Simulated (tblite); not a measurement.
Compound: C5H13B2F2N.
Numbering: `[CH3:1][C@@H:2]1[C@@H:3]([B:4]([F:5])[F:6])[BH2-:7][N+:8]1([CH3:9])[CH3:10]` (hydrogens: H11, H12, H13 on C1; H14 on C2; H15 on C3; H16, H17 on B7; H18, H19, H20 on C9; H21, H22, H23 on C10)

Computed with GFN2-xTB (tblite), gas phase: L-BFGS steps from a force-field or distance-geometry start until the largest atomic force falls under 0.01 eV/Å.

Step 16: E = -879.1418 eV
```
atom  x, y, z in Å  |  force x, y, z in eV/Å
C1      0.6928    1.9486   -0.2285   -0.034  -0.098   0.133
C2      0.4873    0.5192    0.2714    0.163  -0.122  -0.033
C3      1.3259   -0.5554   -0.4222    0.188  -0.018  -0.103
B4      2.5677   -1.1141    0.2961   -0.082   0.071   0.012
F5      2.8511   -0.8535    1.5737    0.004  -0.067  -0.010
F6      3.4274   -1.9498   -0.2716    0.045   0.040   0.035
B7     -0.0230   -1.5265   -0.3725   -0.283   0.124   0.081
N8     -0.8411   -0.1485    0.0656   -0.017   0.067   0.030
C9     -1.6810   -0.3118    1.2467   -0.016   0.012   0.071
C10    -1.6346    0.4510   -0.9972   -0.003   0.025  -0.037
H11     0.0715    2.6522    0.3232   -0.063   0.015  -0.058
H12     0.5274    2.0821   -1.2984   -0.043  -0.152   0.160
H13     1.7338    2.2013   -0.0289   -0.042  -0.004   0.003
H14     0.7054    0.5060    1.3439   -0.096   0.004  -0.020
H15     1.5362   -0.3133   -1.4589    0.019   0.137  -0.123
H16    -0.4340   -1.9464   -1.3945    0.033   0.009  -0.079
H17    -0.0643   -2.2911    0.5233    0.000  -0.065   0.087
H18    -2.4226   -1.0820    1.0425   -0.053  -0.013  -0.077
H19    -2.2054    0.6045    1.5286    0.090   0.113  -0.057
H20    -1.0923   -0.6545    2.0921    0.140   0.022   0.003
H21    -2.4634   -0.2005   -1.2627    0.002  -0.145   0.029
H22    -2.0473    1.4102   -0.6824    0.011   0.113   0.020
H23    -1.0222    0.5994   -1.8793    0.039  -0.070  -0.069
```

Step 17: E = -879.1537 eV
```
atom  x, y, z in Å  |  force x, y, z in eV/Å
C1      0.6854    1.9472   -0.2220   -0.050  -0.133   0.121
C2      0.4867    0.5131    0.2698    0.180  -0.095  -0.062
C3      1.3252   -0.5622   -0.4260    0.149   0.013  -0.029
B4      2.5668   -1.1121    0.3004   -0.071   0.037  -0.033
F5      2.8510   -0.8657    1.5810   -0.038  -0.047  -0.040
F6      3.4351   -1.9313   -0.2780    0.074   0.013   0.038
B7     -0.0322   -1.5326   -0.3752   -0.161   0.212   0.039
N8     -0.8439   -0.1517    0.0657    0.121   0.063  -0.010
C9     -1.6766   -0.3014    1.2514    0.018   0.031   0.034
C10    -1.6329    0.4463   -1.0017    0.021  -0.007  -0.013
H11     0.0478    2.6344    0.3324   -0.007   0.045  -0.060
H12     0.5217    2.0882   -1.2909   -0.037  -0.162   0.144
H13     1.7247    2.2061   -0.0170   -0.089   0.011   0.013
H14     0.7095    0.5058    1.3432   -0.119  -0.048  -0.070
H15     1.5438   -0.3227   -1.4648   -0.025   0.121  -0.015
H16    -0.4300   -1.9339   -1.4094   -0.007  -0.032  -0.049
H17    -0.0782   -2.3038    0.5148    0.002  -0.052   0.063
H18    -2.4250   -1.0649    1.0563   -0.098  -0.040  -0.061
H19    -2.1835    0.6252    1.5242    0.025   0.135  -0.011
H20    -1.0823   -0.6399    2.0939    0.128   0.000   0.018
H21    -2.4610   -0.2080   -1.2613   -0.037  -0.113   0.029
H22    -2.0372    1.4103   -0.6904   -0.010   0.095  -0.014
H23    -1.0197    0.5807   -1.8866    0.031  -0.048  -0.031
```

Problem. Estimate the geometry and energy of step 18. (The exact step hangs on the optimiser's Hessian estimate; all steps are aligned on step 17, rigid shifts and turns removed.)

Solution. E = -879.1628 eV, largest force 0.191 eV/Å
```
atom  x, y, z in Å  |  force x, y, z in eV/Å
C1      0.6792    1.9433   -0.2148   -0.042  -0.108   0.078
C2      0.4894    0.5067    0.2682    0.104  -0.039  -0.049
C3      1.3270   -0.5667   -0.4300    0.051   0.031   0.020
B4      2.5652   -1.1099    0.3033   -0.020  -0.016  -0.068
F5      2.8496   -0.8752    1.5861   -0.072  -0.029  -0.053
F6      3.4408   -1.9165   -0.2824    0.101  -0.010   0.039
B7     -0.0427   -1.5333   -0.3761   -0.010   0.191  -0.006
N8     -0.8441   -0.1527    0.0657    0.165   0.041  -0.037
C9     -1.6728   -0.2932    1.2553    0.044   0.046  -0.012
C10    -1.6314    0.4431   -1.0055    0.029  -0.029   0.012
H11     0.0296    2.6207    0.3381    0.028   0.052  -0.042
H12     0.5164    2.0879   -1.2821   -0.036  -0.158   0.093
H13     1.7163    2.2086   -0.0080   -0.098   0.030   0.030
H14     0.7110    0.5046    1.3419   -0.105  -0.100  -0.070
H15     1.5488   -0.3261   -1.4699   -0.049   0.094   0.057
H16    -0.4271   -1.9243   -1.4210   -0.035  -0.046   0.007
H17    -0.0888   -2.3127    0.5102   -0.001  -0.001   0.006
H18    -2.4276   -1.0526    1.0645   -0.084  -0.010  -0.027
H19    -2.1658    0.6430    1.5199   -0.009   0.108   0.024
H20    -1.0718   -0.6292    2.0949    0.081  -0.007   0.008
H21    -2.4589   -0.2161   -1.2590   -0.034  -0.052   0.037
H22    -2.0295    1.4119   -0.6964   -0.017   0.041  -0.056
H23    -1.0176    0.5659   -1.8931    0.009  -0.030   0.010
```

The energy changes by -0.0091 eV. The first-order estimate −F·Δx gives -0.0131 eV and the mean of the old and new forces, exact on a quadratic surface, -0.0091 eV. The step makes an angle of 70° with the force vector and moves no atom by more than 0.025 Å.

What follows is the cost of the whole relaxation. Time: 0.89 s. Hardware: Arm Neoverse V1, one thread, no GPU, shared host with 32 logical CPUs at a one-minute load of 31.
